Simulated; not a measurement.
Program: an electronic-structure code.

Input file:

```yaml
crystal:
  periodic: [false, false, false]
  atoms:
    - { symbol: Ta, position_ang: [-0.005667, 0.300569, 0.098569] }
    - { symbol: Cl, position_ang: [2.28884, 0.603537, 0.217603] }
    - { symbol: F, position_ang: [-0.287541, 0.581138, 1.947944] }
    - { symbol: F, position_ang: [-0.014072, 0.174954, -1.78837] }
    - { symbol: "N", position_ang: [-1.046136, 1.932421, -0.152103] }
    - { symbol: H, position_ang: [-1.421571, 2.48614, 0.615841] }
    - { symbol: H, position_ang: [-1.308414, 2.297776, -1.066049] }
    - { symbol: F, position_ang: [-0.905667, -1.346125, 0.210962] }
    - { symbol: H, position_ang: [1.221219, -2.78935, 0.915219] }
    - { symbol: H, position_ang: [1.910311, -2.47526, 0.946184] }
basis:
  gaussian: { orbitals: def2-SVP }
hamiltonian:
  xc: r2scan
  dispersion: d4
neb:
  order_check: false
  images: 9
  f_tol: 0.03
  max_iterations: 8
  spring: { min: 2.0, max: 10.0 }
  final_atoms:
    - { symbol: Ta, position_ang: [-0.77462267, -0.42551767, 0.20030448] }
    - { symbol: Cl, position_ang: [3.27396181, 0.48791599, 0.31301018] }
    - { symbol: F, position_ang: [-0.93726657, -0.23756847, 2.06931513] }
    - { symbol: F, position_ang: [-0.31163209, -0.70989122, -1.60482392] }
    - { symbol: "N", position_ang: [-0.5211986, 1.49879392, 0.00018388] }
    - { symbol: H, position_ang: [-0.65842016, 2.17311372, 0.75231862] }
    - { symbol: H, position_ang: [-0.35274189, 1.95813445, -0.89439922] }
    - { symbol: F, position_ang: [-2.40095112, -1.36490385, 0.04916243] }
    - { symbol: H, position_ang: [0.77361192, -1.21796616, 0.56835378] }
    - { symbol: H, position_ang: [2.34056139, -0.39631072, 0.49237462] }
  initial_path: idpp
  optimiser: quickmin
```

Run as:

```bash
$ dft run input.yaml --threads 4 --pin off --max-ram 5120MiB --backend cpu --events-out ev --progress --plain --runs-dir out
```

Q: What happens when this is run?

A: The program refused the input.

```
Error: YAML parse error: error: line 37 column 14: unknown variant `quickmin`, expected one of quadratic_models, fire, lbfgs
  --> <input>:37:14
   |
35 |     - { symbol: H, position_ang: [2.34056139, -0.39631072, 0.49237462] }
36 |   initial_path: idpp
37 |   optimiser: quickmin
   |              ^ unknown variant `quickmin`, expected one of quadratic_models, fire, lbfgs
```

Time and hardware: the r2SCAN-D4/def2-SVP path search behind this (10 atoms in its input) lasted 0.02 s of wall time on 4 threads of Arm Neoverse V2. The host was shared with other jobs. The program was a development build.
